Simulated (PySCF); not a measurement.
Predicted microwave data (PBE0-D3(BJ)/def2-SVP geometry optimisation, gas phase (PySCF)) for one isomer of C3H8O2Si:

| Item | Value |
| --- | --- |
| Rotational constants | A = 9420, B = 1070, C = 1014 MHz |
| Dipole components | \|μa\| = 2.56 D, \|μb\| = 0.58 D, \|μc\| = 0.80 D |
| Inertial defect | -27.37 u·Å² |
| κ | -0.99 |

Question: Which structure is it? (One computed conformer of each.)
A. `[CH2:1]=[C:2]([O:3][CH3:4])[O:5][SiH3:6]` with C1–C2–O3–C4 1°, C1–C2–O5–Si6 -179°
B. `[CH2:1]1[CH2:2][O:3][SiH2:4][O:5][CH2:6]1` with C6–C1–C2–O3 59°, C1–C2–O3–Si4 -49°, C2–O3–Si4–O5 35°, O3–Si4–O5–C6 -35°
C. `[OH:1][CH2:2]/[CH:3]=[CH:4]\[O:5][SiH3:6]` with H–O1–C2–C3 57°, O1–C2–C3–C4 -126°, C3–C4–O5–Si6 177°
D. `[CH3:1][O:2][C:3](=[O:4])[CH2:5][SiH3:6]` with C1–O2–C3–O4 0°, O2–C3–C5–Si6 75°

Answer: C. It is OC/C=C\O[SiH3], a near-prolate asymmetric top, point group C1. The candidates at the same level (rigid rotor, commonest isotopes):

| SMILES | A (MHz) | B (MHz) | C (MHz) | μa (D) | μb (D) | μc (D) | Δ (u·Å²) | point group | rotor |
| --- | --- | --- | --- | --- | --- | --- | --- | --- | --- |
| C1CO[SiH2]OC1 | 4217 | 3380 | 2056 | 1.76 | 0.00 | 0.71 | -23.53 | Cs | asymmetric top |
| C=C(OC)O[SiH3] | 5172 | 1974 | 1467 | 1.10 | 1.74 | 0.00 | -9.30 | Cs | asymmetric top |
| COC(=O)C[SiH3] | 5457 | 1615 | 1408 | 0.08 | 1.45 | 0.90 | -46.68 | C1 | asymmetric top |
| OC/C=C\O[SiH3] | 9420 | 1070 | 1014 | 2.56 | 0.58 | 0.80 | -27.37 | C1 | near-prolate asymmetric top |

`C1CO[SiH2]OC1` has B 216 % too high; `C=C(OC)O[SiH3]` has B 84 % too high; `COC(=O)C[SiH3]` has B 51 % too high. No structure here is proved a minimum.

Cost: 4 timed runs behind this (PBE0-D3(BJ)/def2-SVP geometry optimisation; inputs of 14 atoms) took 37 s to 2 min of wall time each, on one thread of various AMD EPYC, Arm Neoverse and Intel Xeon processors (where recorded). Some hosts were shared with other jobs.
